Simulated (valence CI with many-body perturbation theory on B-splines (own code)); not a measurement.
E1 line list for Ds95+

Method: relativistic CI+MBPT: five valence electrons over a frozen Dirac-Fock core [Ne], radial functions for each j: 9 s, 9 p, 8 d, 6 f, 3 g, 1 h, with the one-electron correlation potential Σ1 (screened to all orders), the two-electron term Σ2, the three-electron term Σ3, Breit, model QED; selected single and double excitations, second order for the rest (own B-spline code, finite nucleus).

The last digits are not significant, and no measured levels were compared; by estimate large intervals hold to a few tenths of a per cent, small ones and those within an open d or f shell to about a per cent. Among the levels kept, up to 620 cm⁻¹ of a level comes from second order outside the variational space, and about a tenth of that is noise between levels of different J, which matters for small intervals.

Lines 201 to 223 of 223 in falling wavelength, among levels below 33289 × 10³ cm⁻¹, chosen from the strongest by gf and those to the six lowest levels. Wavelengths and rates use the calculated energies. Electric multipoles are in the length gauge, E1 and E2 with the static RPA response of the core. Weak lines are less certain than strong ones. Lines between different terms over intervals too small for the method are left out, as are lines whose strength nearly cancels. The highest levels of a list are the least certain.

Levels are named by their leading jj configuration (3d3/2^4 stands for four electrons in 3d with j = 3/2), which in mixed levels can hold well under half, so a name can repeat and another be missing. Letters in brackets count levels of one name in rising energy.

| λ vac (nm) | Upper | Lower | A (s⁻¹) | log gf | Branch % |
| --- | --- | --- | --- | --- | --- |
| 0.3939 | (3s^2 3p1/2 3p3/2 3d3/2) J=1/2 [c] | (3s^2 3p1/2^2 3p3/2) J=3/2 | 2.26e+14 | 0.02 | 100.0 |
| 0.3933 | (3s^2 3p1/2 3d3/2^2) J=1/2 | (3s^2 3p1/2^2 3d3/2) J=3/2 | 2.17e+14 | 0.00 | 100.0 |
| 0.3929 | (3s^2 3p1/2 3p3/2 3d3/2) J=3/2 [c] | (3s^2 3p1/2^2 3p3/2) J=3/2 | 3.40e+14 | 0.50 | 100.0 |
| 0.3928 | (3s^2 3p1/2 3d3/2 3d5/2) J=3/2 [b] | (3s^2 3p1/2^2 3d5/2) J=5/2 | 2.63e+14 | 0.39 | 98.9 |
| 0.3919 | (3s^2 3p1/2 3d3/2^2) J=3/2 | (3s^2 3p1/2^2 3d3/2) J=3/2 | 3.34e+14 | 0.49 | 100.0 |
| 0.3518 | (3s 3p1/2^2 3p3/2 3d5/2) J=5/2 | (3s^2 3p1/2^2 3d3/2) J=3/2 | 6.53e+07 | -6.14 | 0.0 |
| 0.3499 | (3s 3p1/2^2 3p3/2 3d5/2) J=3/2 [a] | (3s^2 3p1/2^2 3d3/2) J=3/2 | 5.16e+11 | -2.42 | 5.2 |
| 0.3474 | (3s^2 3p1/2 3d3/2 3d5/2) J=5/2 [a] | (3s^2 3p1/2^2 3d3/2) J=3/2 | 1.01e+08 | -5.96 | 0.0 |
| 0.3473 | (3s^2 3p1/2 3p3/2 3d5/2) J=3/2 [a] | (3s^2 3p1/2^2 3p3/2) J=3/2 | 2.93e+11 | -2.67 | 12.2 |
| 0.3467 | (3s^2 3p1/2 3p3/2 3d5/2) J=5/2 [a] | (3s^2 3p1/2^2 3p3/2) J=3/2 | 5.70e+10 | -3.21 | 2.7 |
| 0.3464 | (3s 3p1/2^2 3p3/2 3d5/2) J=1/2 | (3s^2 3p1/2^2 3d3/2) J=3/2 | 8.54e+10 | -3.51 | 2.4 |
| 0.3461 | (3s 3p1/2^2 3p3/2 3d5/2) J=3/2 [b] | (3s^2 3p1/2^2 3d3/2) J=3/2 | 4.91e+10 | -3.45 | 0.2 |
| 0.3459 | (3s^2 3p1/2 3d3/2 3d5/2) J=5/2 [b] | (3s^2 3p1/2^2 3d3/2) J=3/2 | 3.15e+09 | -4.47 | 0.0 |
| 0.3456 | (3s^2 3p1/2 3d3/2 3d5/2) J=3/2 [a] | (3s^2 3p1/2^2 3d3/2) J=3/2 | 1.52e+11 | -2.96 | 2.2 |
| 0.3449 | (3s^2 3p1/2 3d3/2 3d5/2) J=1/2 | (3s^2 3p1/2^2 3d3/2) J=3/2 | 1.64e+10 | -4.23 | 0.5 |
| 0.3445 | (3s^2 3p1/2 3p3/2 3d5/2) J=5/2 [b] | (3s^2 3p1/2^2 3p3/2) J=3/2 | 2.27e+10 | -3.62 | 0.4 |
| 0.3423 | (3s^2 3p1/2 3p3/2 3d5/2) J=3/2 [b] | (3s^2 3p1/2^2 3p3/2) J=3/2 | 2.02e+11 | -2.85 | 5.9 |
| 0.3420 | (3s^2 3p1/2 3p3/2 3d5/2) J=1/2 | (3s^2 3p1/2^2 3p3/2) J=3/2 | 5.10e+11 | -2.75 | 12.0 |
| 0.3381 | (3s^2 3p1/2 3d3/2 3d5/2) J=5/2 [c] | (3s^2 3p1/2^2 3d3/2) J=3/2 | 1.34e+10 | -3.86 | 0.0 |
| 0.3368 | (3s^2 3p1/2 3d3/2 3d5/2) J=3/2 [b] | (3s^2 3p1/2^2 3d3/2) J=3/2 | 6.62e+10 | -3.35 | 0.0 |
| 0.3280 | (3s 3p1/2^2 3d3/2^2) J=3/2 | (3s^2 3p1/2^2 3p3/2) J=3/2 | 1.27e+06 | -8.09 | 0.0 |
| 0.3264 | (3s 3p1/2^2 3d3/2^2) J=5/2 | (3s^2 3p1/2^2 3p3/2) J=3/2 | 1.19e+11 | -2.94 | 31.5 |
| 0.3232 | (3s 3p1/2^2 3d3/2^2) J=1/2 | (3s^2 3p1/2^2 3p3/2) J=3/2 | 5.72e+08 | -5.75 | 0.2 |

Problem. How does gf follow from A for the line at 0.3464 nm?

Solution. gf = 1.4992 × (2J+1)_upper × A / σ², with σ = 28871168 cm⁻¹ and 2J+1 = 2: gf = 0.000307.

Cost: the calculation behind this needed 2.8 min (wall time) on one thread of Arm Neoverse V1. The host was shared, so the time is rough.
